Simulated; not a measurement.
Basis sets compared for Al(PH3)Et3 (C₆H₁₈AlP). Total charge 0; singlet. Geometry r2SCAN-D4/def2-SVP. The program on 4 threads of Intel Xeon Platinum 8259CL on a shared host; times are rough, and most runs start from earlier orbitals.

```xyz
26

Al    0.437   -0.253    0.092
P    -1.770    1.024   -0.370
H    -1.728    2.289   -1.015
H    -2.610    1.393    0.714
H    -2.768    0.429   -1.187
C    -0.228   -1.395    1.580
C    -1.387   -2.340    1.238
H    -0.502   -0.760    2.446
H     0.632   -1.993    1.944
H    -1.699   -2.975    2.087
H    -2.291   -1.788    0.916
H    -1.129   -3.020    0.408
C     1.562    1.325    0.544
C     1.104    2.157    1.748
H     1.667    1.976   -0.346
H     2.590    0.953    0.730
H     1.780    3.001    1.978
H     0.101    2.597    1.591
H     1.033    1.546    2.664
C     0.647   -1.076   -1.707
C     0.775   -0.101   -2.884
H    -0.184   -1.786   -1.894
H     1.549   -1.720   -1.671
H     0.922   -0.605   -3.856
H    -0.125    0.533   -2.997
H     1.624    0.591   -2.751
```

Binding counts from free atoms (Al doublet, P quartet, H doublet, C triplet) in the same basis, without a counterpoise term.

```
           level  functions  energy (Eh)  HOMO (eV)  LUMO (eV)  binding per atom (eV)  wall time
 PBE-D4/def2-SVP        210    -822.2622      -5.22      -0.82                   3.82        3 s
PBE0-D4/def2-SVP        210    -822.3784      -6.48       0.06                   3.79      4.6 s
```

Problem. Estimate the rows for PBE-D4/def2-TZVP (with forces), PBE0-D4/def2-TZVP.

Solution. 
```tsv
level	functions	energy (Eh)	HOMO (eV)	LUMO (eV)	binding per atom (eV)	wall time
PBE-D4/def2-TZVP (with forces)	368	-822.7274	-5.33	-1.11	3.80	8 s
PBE0-D4/def2-TZVP	368	-822.8316	-6.54	-0.21	3.76	11 s
```
